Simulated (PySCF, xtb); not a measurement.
Al2(mu-NH2)2(H)4 (Al₂H₈N₂), SMILES [NH2][AlH2].[NH2][AlH2] (of the two monomers; the molecule is their bridged dimer), neutral, multiplicity 1.

GFN2-xTB in xtb 6.7.1 at its own geometry gives an orbital gap of 5.75 eV and a dipole moment of 0.93 D.

Coordinates come from a B3LYP-D3(BJ)/def2-SVP optimisation. The isomer is the one that the SMILES or the coordinates give; other isomers of the formula were not compared.

**Question.** What does PBE/def2-TZVP run with PySCF give? (Estimate from the structure and the level; the computed values follow.)

**Answer.** gap 5.68 eV (levels -6.70 and -1.02 eV), dipole 0.00 D.
